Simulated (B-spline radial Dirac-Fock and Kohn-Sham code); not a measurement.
Conversion-electron coefficients: Mt, 293 keV

Z = 109 (meitnerium), transition energy 293 keV. Method: a Dirac-Hartree-Slater potential of the neutral atom with a Latter tail (no hole, which puts coefficients of high multipoles low close above an edge), finite nucleus with surface currents. Computed with a radial B-spline solver. Subshells that would emit electrons below 1 keV are left out.

| subshell | electron energy (keV) | E2 | E4 | E5 | M3 | M5 |
| --- | --- | --- | --- | --- | --- | --- |
| K | 114.59 | 0.101 | 0.332 | 0.522 | 10.4 | 17.4 |
| L1 | 257.13 | 0.0657 | 2.31 | 10.2 | 9.52 | 105 |
| L2 | 258.04 | 0.294 | 16.8 | 83.4 | 2.32 | 36.7 |
| L3 | 267.42 | 0.0721 | 2.48 | 11.9 | 4.61 | 238 |
| M1 | 283.43 | 0.0194 | 0.855 | 4.18 | 2.91 | 40.6 |
| M2 | 283.89 | 0.0841 | 5.59 | 30.0 | 0.754 | 14.0 |
| M3 | 286.15 | 0.0226 | 0.817 | 4.10 | 1.57 | 95.3 |
| M4 | 286.87 | 0.000433 | 0.189 | 3.03 | 0.0340 | 3.32 |
| M5 | 287.27 | 0.000125 | 0.0999 | 1.12 | 0.00952 | 6.13 |
| N1 | 290.30 | 0.00569 | 0.268 | 1.35 | 0.874 | 13.0 |
| N2 | 290.52 | 0.0249 | 1.72 | 9.40 | 0.230 | 4.45 |
| N3 | 291.16 | 0.00680 | 0.250 | 1.27 | 0.484 | 30.6 |
| N4 | 291.52 | 0.000152 | 0.0683 | 1.11 | 0.0123 | 1.23 |
| N5 | 291.62 | 4.28e-05 | 0.0362 | 0.410 | 0.00343 | 2.28 |
| N6 | 292.09 | 3.32e-07 | 4.88e-05 | 0.00260 | 1.43e-05 | 0.0109 |
| N7 | 292.12 | 3.44e-07 | 6.82e-05 | 0.00251 | 8.15e-07 | 0.00629 |
| total |  | 0.710 | 32.7 | 167 | 34.3 | 626 |

Question: For a pure E2 transition, what fraction of decays emits a photon?

Answer: 1/(1 + α) = 0.585 with the total α = 0.710; the total includes the outer subshells that are not listed.
